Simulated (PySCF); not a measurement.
**What settings do to a single point of Tl(NC)**

The sound run of Tl(NC) (singlet) uses PySCF 2.14.0, RKS TPSS, Tl def2-SVP with ECP60, N def2-SVP, C def2-SVP; non-relativistic Hamiltonian with scalar-relativistic core potentials where named; density fitting; no spin-orbit coupling, grid (50, 194), threshold 1e-8 Eh and 55 cycles, at the relaxed geometry:

```xyz
3

Tl    0.0000    0.0000   -0.2377
N     0.0000    0.0000    2.0613
C     0.0000    0.0000    3.2537
```

There Tl1 has a Mulliken charge of 0.52 e and the dipole about the centre of mass is 6.61 D. Each run below changes one thing and starts from free metal ions and neutral atoms unless it says otherwise; with 55 cycles, smearing, a level shift and second-order steps follow where DIIS fails, and their cycles count. Energy shifts count from the sound run.

| change | outcome | cycles | energy shift (eV) | largest force component (eV/Å) | charge on Tl1 (e) | dipole about the centre of mass (D) |
| --- | --- | --- | --- | --- | --- | --- |
| start from a density of up to 30 smeared cycles (not counted) | converged | 8 | 0.0000 | 0.00 | 0.52 | 6.61 |

One further run converged with energy shift (eV) 0.21, largest force component (eV/Å) 5.03, charge on Tl1 (e) 0.54, dipole about the centre of mass (D) 7.29. Which change was it?
A. all coordinates × 1.05
B. threshold 1e-06
C. spin (2S) set to 3, limit 96 cycles

A.

And the other changes listed?


| change | outcome | cycles | energy shift (eV) | largest force component (eV/Å) | charge on Tl1 (e) | dipole about the centre of mass (D) |
| --- | --- | --- | --- | --- | --- | --- |
| spin (2S) set to 3, limit 96 cycles | refused | – | – | – | – | – |
| threshold 1e-06 | converged | 10 | 0.0000 | 0.01 | 0.52 | 6.61 |

Forces carry noise of the integration grid, about 0.01 to 0.03 eV/Å.

No frequency check is given that shows the relaxed geometry to be a minimum.

Cost: 5 of the runs behind this (PySCF; inputs of 3 atoms) took 1.7 to 7.2 s of wall time each (median 2.1 s), on 2 threads of Arm Neoverse N1. The hosts were shared with other jobs.
